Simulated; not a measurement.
The numbers below are computed, except where a source is named.
The gadolinium ion Gd+, 63 electrons, occupied as [Xe] 4f7 5d1 7s1 (not the ground configuration).

Level of theory: scalar-relativistic Kohn-Sham, BLYP, spin-polarised, spherical densities, point nucleus; open shells are filled with parallel spins first (spin-orbit coupling, left out, can overturn this in heavy ions) (a radial shooting solver on a logarithmic mesh with Libxc functionals).

Energy parts (eV):
part                      energy
total                 -306721.85
kinetic                329399.40
electron-nucleus      -747651.77
Hartree                118320.36
exchange-correlation    -6789.84

Orbitals (lengths in bohr, moments of r in powers of bohr; r(max) is where P^2 peaks; r(90%) holds 90 % of the orbital's charge):
| orbital | occ. | eigenvalue (eV) | <r> | <1/r> | r(90%) | r(max) |
|---|---|---|---|---|---|---|
| 1s up | 1 | -50119.46 | 0.02190 | 71.67 | 0.0396 | 0.01392 |
| 1s down | 1 | -50119.46 | 0.02190 | 71.67 | 0.0396 | 0.01392 |
| 2s up | 1 | -8282.415 | 0.09327 | 16.62 | 0.144 | 0.07900 |
| 2s down | 1 | -8282.325 | 0.09327 | 16.62 | 0.144 | 0.07900 |
| 2p up | 3 | -7371.336 | 0.08236 | 15.52 | 0.134 | 0.06394 |
| 2p down | 3 | -7371.271 | 0.08236 | 15.52 | 0.134 | 0.06394 |
| 3s up | 1 | -1843.533 | 0.2445 | 6.096 | 0.359 | 0.2243 |
| 3s down | 1 | -1840.926 | 0.2443 | 6.103 | 0.358 | 0.2242 |
| 3p up | 3 | -1561.359 | 0.2431 | 5.731 | 0.364 | 0.2201 |
| 3p down | 3 | -1558.764 | 0.2429 | 5.737 | 0.363 | 0.2200 |
| 3d up | 5 | -1188.640 | 0.2213 | 5.438 | 0.345 | 0.1801 |
| 3d down | 5 | -1186.629 | 0.2210 | 5.444 | 0.344 | 0.1799 |
| 4s up | 1 | -380.5844 | 0.5529 | 2.571 | 0.794 | 0.5156 |
| 4s down | 1 | -374.4070 | 0.5530 | 2.570 | 0.794 | 0.5154 |
| 4p up | 3 | -287.5778 | 0.5852 | 2.363 | 0.851 | 0.5381 |
| 4p down | 3 | -281.4702 | 0.5855 | 2.362 | 0.852 | 0.5379 |
| 4d up | 5 | -158.9720 | 0.6359 | 2.083 | 0.955 | 0.5589 |
| 4d down | 5 | -152.9743 | 0.6372 | 2.079 | 0.958 | 0.5587 |
| 5s up | 1 | -60.3422 | 1.325 | 1.002 | 1.91 | 1.191 |
| 5s down | 1 | -57.0445 | 1.344 | 0.9853 | 1.94 | 1.203 |
| 5p up | 3 | -37.5734 | 1.545 | 0.8469 | 2.26 | 1.347 |
| 5p down | 3 | -34.9516 | 1.576 | 0.8275 | 2.31 | 1.366 |
| 4f up | 7 | -19.8761 | 0.8510 | 1.535 | 1.45 | 0.5661 |
| 4f down | 0 | -14.5467 | 0.8971 | 1.491 | 1.56 | 0.5693 |
| 5d up | 1 | -11.5594 | 2.353 | 0.5464 | 3.61 | 1.878 |
| 5d down | 0 | -10.2676 | 2.515 | 0.5117 | 3.92 | 1.956 |
| 7s up | 1 | -4.5447 | 7.459 | 0.1664 | 10.2 | 7.081 |

The highest occupied level is 7s up at -4.545 eV. The configuration is held as typed, so some empty levels lie below it. The density falls to 0.001 e/bohr^3 at r = 3.72 bohr.

The calculation behind this took 0.36 s (wall time) on one thread of Arm Neoverse V2. The host was shared with other jobs.
